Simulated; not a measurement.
Species: Th. Configuration: [Rn] 6d2 7s2 (the NIST ground configuration). All-electron calculation, scalar-relativistic Kohn-Sham, PBE, spin-polarised, spherical densities, finite nucleus; open shells are filled with parallel spins first (spin-orbit coupling, left out, can overturn this in heavy ions); Fermi nuclear charge, rms radius 5.7848 fm. Program: a radial shooting solver on a logarithmic mesh with Libxc functionals.

Local quantities along the radius. ELF = 1/(1 + alpha^2) is the electron localisation function; alpha = (tau - tau_W)/tau_unif compares the Pauli kinetic energy density with that of the uniform gas (summed over spins); 4 pi r^2 rho is in e/bohr; -r V(r) is the screened charge that the Kohn-Sham potential of spin up presents (atomic units). tau is taken from the large components.

r (bohr)     ELF    alpha  4 pi r^2 rho  -r V(r)
0.0006567  1.000  0.01858         11.05    89.66
0.0007707  1.000  0.01947         13.81    89.58
0.0009044  1.000  0.02055         17.18    89.49
0.001061   1.000  0.02189         21.27    89.39
0.001246   0.999  0.02355         26.20    89.27
0.001462   0.999  0.02561         32.08    89.13
0.001715   0.999  0.02822         39.01    88.96
0.002013   0.999  0.03154         47.03    88.77
0.002362   0.999  0.03585         56.17    88.55
0.002772   0.998  0.04152         66.33    88.29
0.003253   0.998  0.04915         77.32    87.99
0.003817   0.996  0.05962         88.76    87.64
0.00448    0.995  0.07437         100.1    87.23
0.005257   0.991  0.09571         110.7    86.77
0.006169   0.984   0.1275         119.6    86.23
0.007239   0.970   0.1762         125.9    85.61
0.008496   0.940   0.2527         128.9    84.90
0.00997    0.877   0.3743         128.4    84.10
0.0117     0.759   0.5639         124.7    83.18
0.01373    0.588   0.8370         119.3    82.14
0.01611    0.427    1.157         114.7    80.95
0.01891    0.343    1.385         114.0    79.62
0.02219    0.351    1.359         119.6    78.13
0.02604    0.447    1.112         132.4    76.48
0.03056    0.590   0.8341         149.9    74.65
0.03586    0.703   0.6507         166.5    72.61
0.04208    0.744   0.5869         175.4    70.34
0.04938    0.702   0.6513         171.9    67.86
0.05795    0.567   0.8742         158.2    65.14
0.068      0.404    1.216         143.4    62.19
0.0798     0.353    1.355         139.0    59.03
0.0944     0.466    1.070         149.9    55.54
0.1108     0.633   0.7609         164.8    52.03
0.13       0.708   0.6426         166.3    48.35
0.1526     0.635   0.7586         146.3    44.52
0.179      0.416    1.185         117.1    40.58
0.2101     0.300    1.527         101.2    36.59
0.2465     0.441    1.126         107.2    32.70
0.2893     0.654   0.7274         118.8    28.85
0.3395     0.717   0.6278         113.7    25.16
0.3984     0.628   0.7702         88.61    21.73
0.4676     0.416    1.185         60.14    18.62
0.5487     0.317    1.466         43.33    15.83
0.6439     0.470    1.062         37.69    13.41
0.7556     0.644   0.7436         33.79    11.23
0.8867     0.622   0.7792         26.61    9.261
1.041      0.460    1.084         18.44    7.531
1.221      0.350    1.363         12.71    6.070
1.433      0.426    1.160         9.711    4.901
1.682      0.585   0.8416         7.749    3.951
1.973      0.608   0.8026         5.767    3.146
2.316      0.475    1.052         3.897    2.473
2.718      0.332    1.420         2.546    1.938
3.189      0.307    1.503         1.736    1.545
3.743      0.393    1.242         1.225    1.260
4.392      0.495    1.010        0.8171    1.030
5.154      0.507   0.9865        0.4721   0.8106
6.048      0.402    1.219        0.2259   0.6264
7.098      0.221    1.878       0.08786   0.5150
8.329      0.072    3.582       0.02697   0.4170
9.775      0.013    8.576      0.006249   0.2914
11.47      0.001    26.28      0.001051   0.1727
13.46      0.000    105.2     0.0001243  0.08880

On this mesh the ELF has minima near r = 0.019, 0.080, 0.21, 0.55, 1.2, 3.2 bohr, which separate the shells, and maxima near 0.042 (0.74), 0.13 (0.71), 0.34 (0.72), 0.76 (0.64), 2.0 (0.61), 5.2 (0.51).

The calculation behind this took 0.46 s of wall time on one thread (processor not recorded).
